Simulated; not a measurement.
Species: Cm6+. Configuration: [Rn] 5f4 (the NIST ground configuration).

Method: scalar-relativistic Kohn-Sham, PBE, spin-unpolarised, spherical densities, point nucleus; computed with a radial shooting solver on a logarithmic mesh with Libxc functionals.

Energy parts (eV):
total: -849490.20
kinetic: 1020683.18
electron-nucleus: -2162862.96
Hartree: 306486.60
exchange-correlation: -13797.03

Orbitals (lengths in bohr, moments of r in powers of bohr):
| orbital | occ. | eigenvalue (eV) | <r^4> | <1/r> | <r^2> |
|---|---|---|---|---|---|
| 1s | 2 | -129065.5 | 1.547e-07 | 133.4 | 0.0002308 |
| 2s | 2 | -24600.59 | 0.00002075 | 31.43 | 0.003431 |
| 2p | 6 | -20104.95 | 0.00001985 | 25.51 | 0.003149 |
| 3s | 2 | -6359.665 | 0.0007306 | 11.53 | 0.02199 |
| 3p | 6 | -5125.568 | 0.0009045 | 9.879 | 0.02404 |
| 3d | 10 | -4131.391 | 0.0007025 | 9.117 | 0.02010 |
| 4s | 2 | -1723.344 | 0.01443 | 5.041 | 0.1005 |
| 4p | 6 | -1321.252 | 0.02054 | 4.377 | 0.1189 |
| 4d | 10 | -943.1172 | 0.02546 | 3.953 | 0.1290 |
| 4f | 14 | -551.3290 | 0.02728 | 3.615 | 0.1248 |
| 5s | 2 | -454.3063 | 0.2432 | 2.311 | 0.4177 |
| 5p | 6 | -326.8612 | 0.4018 | 1.983 | 0.5326 |
| 5d | 10 | -199.2913 | 0.7582 | 1.671 | 0.7150 |
| 5f | 4 | -80.6902 | 3.029 | 1.213 | 1.331 |
| 6s | 2 | -127.3861 | 4.618 | 1.039 | 1.823 |
| 6p | 6 | -92.9785 | 9.189 | 0.8577 | 2.559 |
| 6d | 0 | -59.3419 | 25.44 | 0.6575 | 4.219 |
| 7s | 0 | -52.9106 | 68.86 | 0.5093 | 7.160 |

The highest occupied level is 5f at -80.690 eV. For comparison, the ionisation energy in NIST's Atomic Spectra Database is 97 eV (theoretical). In exact Kohn-Sham theory the highest level is minus the ionisation energy, but local and semilocal functionals leave it too shallow, through self-interaction and a potential that decays too fast; potentials with the right tail come closer. Summed over all electrons, <r^2> = 39.88 bohr^2, which gives a Langevin (diamagnetic) susceptibility term of -31.6 x 10^-6 cm^3/mol. The density falls to 0.001 e/bohr^3 at r = 3.05 bohr.

Beside tabulated values, note that spin-unpolarised runs miss the spin-polarisation part of the exchange energy of open shells, and scalar-relativistic runs lack spin-orbit coupling.

Timing: the calculation behind this needed 0.15 s (wall time) on one thread (processor not recorded).
